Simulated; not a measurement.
Yb(fmdH)3 (C3H9N6Yb). Total charge 0; doublet. Geometry PBE-D4/def2-SVP; atoms count from 1.

Cartesian coordinates in Å:
```
Yb 0.1299 -0.0977 -0.0920
N 0.6207 2.2030 0.0385
C 0.4846 2.1998 1.3660
N 0.4539 1.0200 1.9800
H 0.5814 3.1360 -0.3784
H 0.3835 3.1557 1.9395
H 0.2679 1.0800 2.9839
N 1.1609 -0.7965 -2.1036
C 2.0437 -1.5537 -1.4538
N 1.9716 -1.5829 -0.1237
H 1.2428 -0.8391 -3.1217
H 2.8179 -2.1441 -2.0054
H 2.6934 -2.1537 0.3216
N -2.1135 0.2424 -0.7989
C -2.5556 -0.6256 0.1071
N -1.6566 -1.4151 0.6979
H -2.8356 0.8722 -1.1565
H -3.6404 -0.6812 0.3770
H -2.0506 -2.0196 1.4225
```

In the def2 sets Yb takes a core potential; there is no spin–orbit coupling. With an open 4f shell the SCF may have ended on a state above the lowest.

Problem. Estimate the Mulliken populations from the PBE0/def2-TZVP orbitals of the program.

Solution. 
| atom | charge (e) | spin (α − β) | d electrons |
| --- | --- | --- | --- |
| Yb1 | 1.61 | 0.98 | 10.71 |
| N2 | -0.65 | 0.00 | – |
| C3 | 0.21 | 0.00 | – |
| N4 | -0.63 | 0.01 | – |
| H5 | 0.21 | 0.00 | – |
| H6 | 0.10 | 0.00 | – |
| H7 | 0.21 | 0.00 | – |
| N8 | -0.64 | 0.00 | – |
| C9 | 0.22 | 0.00 | – |
| N10 | -0.64 | 0.00 | – |
| H11 | 0.21 | 0.00 | – |
| H12 | 0.10 | 0.00 | – |
| H13 | 0.21 | 0.00 | – |
| N14 | -0.63 | 0.01 | – |
| C15 | 0.21 | 0.00 | – |
| N16 | -0.65 | 0.00 | – |
| H17 | 0.21 | 0.00 | – |
| H18 | 0.10 | 0.00 | – |
| H19 | 0.21 | 0.00 | – |
Mulliken values depend strongly on the basis.

Problem. Where does the spin sit?

Solution. Summed by element: Yb 0.98, N 0.03, C -0.01, H 0.00, of 1 unpaired in all. Largest on single atoms: Yb1 0.98, N4 0.01, N14 0.01.

Problem. And the Mayer bond orders between heavy atoms (over 0.3)?

Solution. Yb1–N2 0.38 (2.36 Å); Yb1–N4 0.38 (2.38 Å); Yb1–N8 0.38 (2.37 Å); Yb1–N10 0.38 (2.37 Å); Yb1–N14 0.38 (2.38 Å); Yb1–N16 0.38 (2.36 Å); N2–C3 1.44 (1.33 Å); C3–N4 1.46 (1.33 Å); N8–C9 1.44 (1.33 Å); C9–N10 1.44 (1.33 Å); N14–C15 1.46 (1.33 Å); C15–N16 1.44 (1.33 Å).
